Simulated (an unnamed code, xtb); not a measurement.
**Two isomers of C2HGeN**

Structure I: `C#C[N+]#[Ge-]`, a singlet. Structure II: `N#C[CH]=[Ge]`, a singlet. Both are isolated molecules in the gas phase, relaxed with B3LYP/6-31G*.

Energies in hartree; the thermal terms are from B3LYP/6-31G* harmonic frequencies (ideal gas, rigid rotor, one conformer each, 400 K, 1 atm) and include the zero-point energy:

```
                                 I            II
E, CCSD(T)/def2-TZVPP  −2206.861899  −2206.870773
    zero-point energy      0.022733      0.022621
         H(400 K) − E      0.031274      0.030635
         G(400 K) − E     −0.014393     −0.017886
```

**Question.** Work out ΔE, ΔE₀, ΔH and ΔG for I → II in kcal/mol (1 Eh = 627.51 kcal/mol) and the equilibrium ratio [II]/[I].

**Answer.** 1. ΔE = −2206.870773 − (−2206.861899) = −0.008874 Eh = −5.57 kcal/mol.
2. ΔE₀ = ΔE + ΔZPE = −0.008874 + (−0.000112) Eh = −5.64 kcal/mol.
3. ΔH = ΔE + (−0.000639) Eh = −5.97 kcal/mol.
4. ΔG = ΔE + (−0.003493) Eh = −7.76 kcal/mol, so ΔS = (ΔH − ΔG)/T = +18.7 J/(mol K).
5. kT = 1.2667 mEh, so K = [II]/[I] = exp(−ΔG/kT) = exp(+9.76) ≈ 1.7 × 10^4.

Structure II is favoured at this temperature. An error of 1 kcal/mol in ΔG would change K by a factor of 3.5. GFN2-xTB, HF/STO-3G, r2SCAN-D4/def2-SVP gave ΔE the other sign. Large T1 diagnostics make the coupled-cluster value less sure. Mirror images and further conformers aren't counted.

As drawn, II has 1 C≡N, 1 C–C, 1 C=Ge in place of 1 C≡C, 1 C–N, 1 Ge≡N.

Other levels gave ΔE = +26.1 (GFN2-xTB); +6.4 (HF/STO-3G, GFN2-xTB geometries); +1.4 (r2SCAN-D4/def2-SVP, GFN2-xTB geometries); −3.2 (B3LYP/6-31G*); −12.4 (HF/def2-TZVPP); −2.2 (MP2/def2-TZVPP) kcal/mol. The correlated steps freeze 12 core orbitals; the filled d shell of Ge is correlated, in a basis made for valence electrons. Programs: unnamed code, xtb 6.7.1.

Wall time of the runs with 5 atoms in the input: unnamed code (10 runs), 0.2 to 65 s each. They ran on one thread of Arm Neoverse V1. Each time covers all that its run computed. The hosts were shared, and the unnamed code was a development build.
